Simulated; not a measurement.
Calculation: the program with PBE0-D3(BJ)/def2-SVP. No frequencies were computed at this level.

Input:
```yaml
crystal:
  periodic: [false, false, false]
  atoms:
    - { symbol: C, position_ang: [-1.556677, 1.680986, 1.105267] }
    - { symbol: C, position_ang: [-1.607091, 0.571283, 0.367284] }
    - { symbol: C, position_ang: [-2.831826, -0.119562, -0.025197] }
    - { symbol: C, position_ang: [-2.496245, -1.240391, -0.690917] }
    - { symbol: C, position_ang: [-1.059024, -1.326163, -0.777726] }
    - { symbol: C, position_ang: [-0.495837, -0.250338, -0.159791] }
    - { symbol: C, position_ang: [0.908541, 0.007671, -0.053868] }
    - { symbol: C, position_ang: [1.924976, -0.89066, -0.274396] }
    - { symbol: C, position_ang: [3.209674, -0.33859, -0.128525] }
    - { symbol: C, position_ang: [3.179959, 0.980571, 0.195109] }
    - { symbol: S, position_ang: [1.573826, 1.571928, 0.333394] }
    - { symbol: H, position_ang: [-2.464379, 2.160674, 1.43432] }
    - { symbol: H, position_ang: [-0.633066, 2.144133, 1.40539] }
    - { symbol: H, position_ang: [-3.815942, 0.23729, 0.212672] }
    - { symbol: H, position_ang: [-3.165177, -1.971747, -1.107992] }
    - { symbol: H, position_ang: [-0.536168, -2.120677, -1.277762] }
    - { symbol: H, position_ang: [1.749396, -1.922514, -0.518117] }
    - { symbol: H, position_ang: [4.118598, -0.898723, -0.258905] }
    - { symbol: H, position_ang: [4.000465, 1.648104, 0.367811] }
basis:
  gaussian: { orbitals: def2-svp }
hamiltonian:
  xc: pbe0
  dispersion: d3bj
relax:
  max_steps: 150
```

Output:

```
Functional definition: PBE0
2290 factors; integrals over basis functions are off by at most 3.8e-4 eV
mean field evaluation 1: about -21292.9973 eV, gradient 7.0e1 eV
mean field evaluation 2: about -21281.5916 eV, gradient 9.6e1 eV
mean field evaluation 4: about -21306.5044 eV, gradient 9.8e0 eV
mean field evaluation 8: about -21306.8530 eV, gradient 3.2e-1 eV
mean field evaluation 16: about -21306.8533 eV, gradient 1.4e-4 eV
mean field -21306.85331110 eV, -783.0124168790 hartree, gradient 7.0e-5 eV, S^2 0.000000; 0 other end points of the search recorded, 0 dependent functions left out
reference -21306.85334349 eV, -783.0124180695 hartree; 42, 42 occupied and 156, 156 virtual orbitals, 2290 factors
relax step   1: F+E_penalty+E_count = -21307.43010505 eV  Δ(F+E_penalty+E_count) = +0.000e0 eV  max|allowed force component| = 5.798e-1 eV/Å  Δτ_max = 0.0000 Å  (31 SCF iters, accepted)
these checks for a lower state are left out or cut short: starts, cluster_reference, orbital_swaps, neighbouring_geometries, increment
2290 factors; integrals over basis functions are off by at most 4.0e-4 eV
mean field -21306.93036369 eV, -783.0152485095 hartree, gradient 1.7e-5 eV, S^2 0.000000; 0 other end points of the search recorded, 0 dependent functions left out
reference -21306.93039651 eV, -783.0152497156 hartree; 42, 42 occupied and 156, 156 virtual orbitals, 2290 factors
relax step   2: F+E_penalty+E_count = -21307.50434217 eV  Δ(F+E_penalty+E_count) = -7.424e-2 eV  max|allowed force component| = 1.917e-1 eV/Å  Δτ_max = 0.0683 Å  (32 SCF iters, accepted)
these checks for a lower state are left out or cut short: starts, cluster_reference, orbital_swaps, neighbouring_geometries, increment
2290 factors; integrals over basis functions are off by at most 4.2e-4 eV
mean field evaluation 32: about -21306.9369 eV, gradient 1.6e-5 eV
mean field -21306.93693667 eV, -783.0154900621 hartree, gradient 1.6e-5 eV, S^2 0.000000; 0 other end points of the search recorded, 0 dependent functions left out
reference -21306.93696968 eV, -783.0154912752 hartree; 42, 42 occupied and 156, 156 virtual orbitals, 2290 factors
relax step   3: F+E_penalty+E_count = -21307.51049841 eV  Δ(F+E_penalty+E_count) = -6.156e-3 eV  max|allowed force component| = 2.062e-1 eV/Å  Δτ_max = 0.0731 Å  (33 SCF iters, accepted)
these checks for a lower state are left out or cut short: starts, cluster_reference, orbital_swaps, neighbouring_geometries, increment
2290 factors; integrals over basis functions are off by at most 4.3e-4 eV
mean field -21306.94670851 eV, -783.0158491707 hartree, gradient 1.8e-5 eV, S^2 0.000000; 0 other end points of the search recorded, 0 dependent functions left out
reference -21306.94674158 eV, -783.0158503859 hartree; 42, 42 occupied and 156, 156 virtual orbitals, 2290 factors
relax step   4: F+E_penalty+E_count = -21307.52085186 eV  Δ(F+E_penalty+E_count) = -1.035e-2 eV  max|allowed force component| = 2.497e-1 eV/Å  Δτ_max = 0.0927 Å  (33 SCF iters, accepted)
these checks for a lower state are left out or cut short: starts, cluster_reference, orbital_swaps, neighbouring_geometries, increment
2290 factors; integrals over basis functions are off by at most 4.4e-4 eV
mean field -21306.95438304 eV, -783.0161312045 hartree, gradient 2.0e-5 eV, S^2 0.000000; 0 other end points of the search recorded, 0 dependent functions left out
reference -21306.95441629 eV, -783.0161324263 hartree; 42, 42 occupied and 156, 156 virtual orbitals, 2290 factors
relax step   5: F+E_penalty+E_count = -21307.52860419 eV  Δ(F+E_penalty+E_count) = -7.752e-3 eV  max|allowed force component| = 2.729e-1 eV/Å  Δτ_max = 0.1087 Å  (32 SCF iters, accepted)
these checks for a lower state are left out or cut short: starts, cluster_reference, orbital_swaps, neighbouring_geometries, increment
2290 factors; integrals over basis functions are off by at most 4.5e-4 eV
mean field -21306.95789530 eV, -783.0162602775 hartree, gradient 2.1e-5 eV, S^2 0.000000; 0 other end points of the search recorded, 0 dependent functions left out
reference -21306.95792868 eV, -783.0162615043 hartree; 42, 42 occupied and 156, 156 virtual orbitals, 2290 factors
relax step   6: F+E_penalty+E_count = -21307.53227353 eV  Δ(F+E_penalty+E_count) = -3.669e-3 eV  max|allowed force component| = 2.174e-1 eV/Å  Δτ_max = 0.1052 Å  (32 SCF iters, accepted)
these checks for a lower state are left out or cut short: starts, cluster_reference, orbital_swaps, neighbouring_geometries, increment
2290 factors; integrals over basis functions are off by at most 4.5e-4 eV
mean field -21306.96117754 eV, -783.0163808975 hartree, gradient 1.4e-5 eV, S^2 0.000000; 0 other end points of the search recorded, 0 dependent functions left out
reference -21306.96121090 eV, -783.0163821235 hartree; 42, 42 occupied and 156, 156 virtual orbitals, 2290 factors
relax step   7: F+E_penalty+E_count = -21307.53550395 eV  Δ(F+E_penalty+E_count) = -3.230e-3 eV  max|allowed force component| = 1.205e-1 eV/Å  Δτ_max = 0.0139 Å  (35 SCF iters, accepted)
these checks for a lower state are left out or cut short: starts, cluster_reference, orbital_swaps, neighbouring_geometries, increment
2290 factors; integrals over basis functions are off by at most 4.5e-4 eV
mean field evaluation 64: about -21306.9626 eV, gradient 2.1e-1 eV
mean field -21306.96272412 eV, -783.0164377334 hartree, gradient 1.5e-5 eV, S^2 0.000000; 0 other end points of the search recorded, 0 dependent functions left out
reference -21306.96275747 eV, -783.0164389588 hartree; 42, 42 occupied and 156, 156 virtual orbitals, 2290 factors
relax step   8: F+E_penalty+E_count = -21307.53673160 eV  Δ(F+E_penalty+E_count) = -1.228e-3 eV  max|allowed force component| = 1.033e-1 eV/Å  Δτ_max = 0.0552 Å  (32 SCF iters, accepted)
these checks for a lower state are left out or cut short: starts, cluster_reference, orbital_swaps, neighbouring_geometries, increment
2290 factors; integrals over basis functions are off by at most 4.5e-4 eV
mean field -21306.96266348 eV, -783.0164355050 hartree, gradient 1.4e-5 eV, S^2 0.000000; 0 other end points of the search recorded, 0 dependent functions left out
reference -21306.96269683 eV, -783.0164367305 hartree; 42, 42 occupied and 156, 156 virtual orbitals, 2290 factors
relax step   9: F+E_penalty+E_count = -21307.53708778 eV  Δ(F+E_penalty+E_count) = -3.562e-4 eV  max|allowed force component| = 8.702e-2 eV/Å  Δτ_max = 0.0298 Å  (34 SCF iters, accepted)
these checks for a lower state are left out or cut short: starts, cluster_reference, orbital_swaps, neighbouring_geometries, increment
2290 factors; integrals over basis functions are off by at most 4.5e-4 eV
mean field -21306.96333842 eV, -783.0164603083 hartree, gradient 8.4e-6 eV, S^2 0.000000; 0 other end points of the search recorded, 0 dependent functions left out
reference -21306.96337175 eV, -783.0164615332 hartree; 42, 42 occupied and 156, 156 virtual orbitals, 2290 factors
relax step  10: F+E_penalty+E_count = -21307.53770991 eV  Δ(F+E_penalty+E_count) = -6.221e-4 eV  max|allowed force component| = 1.456e-2 eV/Å  Δτ_max = 0.0145 Å  (28 SCF iters, accepted)
these checks for a lower state are left out or cut short: starts, cluster_reference, orbital_swaps, neighbouring_geometries, increment
2290 factors; integrals over basis functions are off by at most 4.5e-4 eV
mean field -21306.96332878 eV, -783.0164599540 hartree, gradient 1.2e-5 eV, S^2 0.000000; 0 other end points of the search recorded, 0 dependent functions left out
reference -21306.96336211 eV, -783.0164611791 hartree; 42, 42 occupied and 156, 156 virtual orbitals, 2290 factors
relax step  11: F+E_penalty+E_count = -21307.53774110 eV  Δ(F+E_penalty+E_count) = -3.119e-5 eV  max|allowed force component| = 7.385e-3 eV/Å  Δτ_max = 0.0031 Å  (26 SCF iters, accepted)
2290 factors; integrals over basis functions are off by at most 4.5e-4 eV
mean field evaluation 96: about -21306.8760 eV, gradient 2.2e-1 eV
mean field -21306.96332878 eV, -783.0164599541 hartree, gradient 1.2e-5 eV, S^2 0.000000; 1 other end points of the search recorded, 0 dependent functions left out
reference -21306.96336211 eV, -783.0164611791 hartree; 42, 42 occupied and 156, 156 virtual orbitals, 2290 factors
Total energy: -21307.53777443 eV, -783.0375704426 hartree
Atom 0 at    -1.511445     1.572473     1.233652 Å, force     0.001486    -0.001866    -0.000271 eV/Å
Atom 1 at    -1.614152     0.531902     0.389033 Å, force     0.001204     0.001237    -0.001989 eV/Å
Atom 2 at    -2.862142    -0.115238    -0.028677 Å, force    -0.000458     0.001105     0.001581 eV/Å
Atom 3 at    -2.541733    -1.187640    -0.793494 Å, force     0.002309    -0.000789     0.000073 eV/Å
Atom 4 at    -1.090225    -1.265811    -0.925535 Å, force     0.002790     0.005824     0.005457 eV/Å
Atom 5 at    -0.510215    -0.242011    -0.232755 Å, force    -0.005537    -0.002553    -0.004615 eV/Å
Atom 6 at     0.912855     0.011954    -0.111337 Å, force     0.002056     0.001774    -0.001348 eV/Å
Atom 7 at     1.933903    -0.915066    -0.056068 Å, force    -0.002714     0.000782     0.000693 eV/Å
Atom 8 at     3.224670    -0.328873     0.007069 Å, force     0.002492     0.000796    -0.000165 eV/Å
Atom 9 at     3.182510     1.041133     0.001533 Å, force    -0.003419     0.000972    -0.000768 eV/Å
Atom 10 at     1.570743     1.621907    -0.095076 Å, force    -0.002432    -0.007385     0.000824 eV/Å
Atom 11 at    -2.407094     2.046710     1.644053 Å, force     0.000300    -0.000485    -0.002270 eV/Å
Atom 12 at    -0.541537     1.969921     1.542498 Å, force     0.001174     0.000764     0.002938 eV/Å
Atom 13 at    -3.856230     0.224745     0.259536 Å, force    -0.001564    -0.000679    -0.000902 eV/Å
Atom 14 at    -3.241969    -1.885467    -1.254167 Å, force    -0.001385     0.000046    -0.000565 eV/Å
Atom 15 at    -0.554310    -2.011523    -1.513922 Å, force     0.001019     0.003048     0.001468 eV/Å
Atom 16 at     1.742748    -1.988530    -0.035705 Å, force     0.001525    -0.003155     0.000049 eV/Å
Atom 17 at     4.152733    -0.898982     0.066130 Å, force     0.001666    -0.000855     0.000346 eV/Å
Atom 18 at     4.014892     1.741672     0.051283 Å, force    -0.000515     0.001418    -0.000536 eV/Å
Dipole moment:     0.004636     0.006760     0.096298 e Å
```

Cost: about 5 core-minutes (a rough figure).
